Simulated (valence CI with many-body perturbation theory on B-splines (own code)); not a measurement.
Values are calculated unless marked as measured or tabulated.
# Energy levels of Cn⁷²⁺

Method: valence CI with perturbative core correlation (CI+MBPT): four valence electrons over a frozen Dirac-Fock core [Kr], a basis of 9 s, 9 p, 10 d, 8 f, 5 g, 3 h, 1 i functions for each j, with the one-electron correlation potential Σ1 (screened to all orders), the two-electron term Σ2, the three-electron term Σ3, Breit, model QED; selected single and double excitations, second order for the rest (own B-spline code, finite nucleus).

No measured spectrum was set against this ion. As an estimate, large intervals hold to a few tenths of a per cent, small ones and those within an open d or f shell to about a per cent. The list stops below the first excitations out of the core. Only levels of the ground parity were solved; by the run's estimate the other parity begins above the list, which can be wrong where configurations are misplaced. The start configuration was taken from a lighter ion of the sequence.

Levels 1 to 5 of 5, with energies above the lowest level, (4d3/2^4) J=0. "Leading %" is the weight of the configuration and term that name the level; weights of strongly mixed levels are sums over their largest components and can fall short. In the jj column 3d3/2^4 stands for four electrons in 3d with j = 3/2.

| No. | Configuration | Term | J | E (cm⁻¹) | Leading % | g | Second component | Leading jj |
| --- | --- | --- | --- | --- | --- | --- | --- | --- |
| 1 | 4d⁴ | ³P | 0 | 0 | 62 |  | 21 % 4d⁴ ⁵D | 4d3/2^4 (100 %) |
| 2 | 4d⁴ | ⁵D | 1 | 1226200 | 51 | 1.489 | 49 % 4d⁴ ³P | 4d3/2^3 4d5/2 (100 %) |
| 3 | 4d⁴ | ¹G | 4 | 1296100 | 28 | 1.042 | 27 % 4d⁴ ³F | 4d3/2^3 4d5/2 (100 %) |
| 4 | 4d⁴ | ¹D | 2 | 1320100 | 22 | 1.159 | 21 % 4d⁴ ³D | 4d3/2^3 4d5/2 (99 %) |
| 5 | 4d⁴ | ³F | 3 | 1335400 | 33 | 1.079 | 20 % 4d⁴ ³G | 4d3/2^3 4d5/2 (100 %) |

The ionisation energy to 4d³ ²D3/2 of the next ion comes out as 5589.8 eV. All 5 levels together are meant to be complete up to 2039400 cm⁻¹.

Timing: the run behind this took 78 s of wall time on one thread of Arm Neoverse V1. The host was shared, so the time is rough.
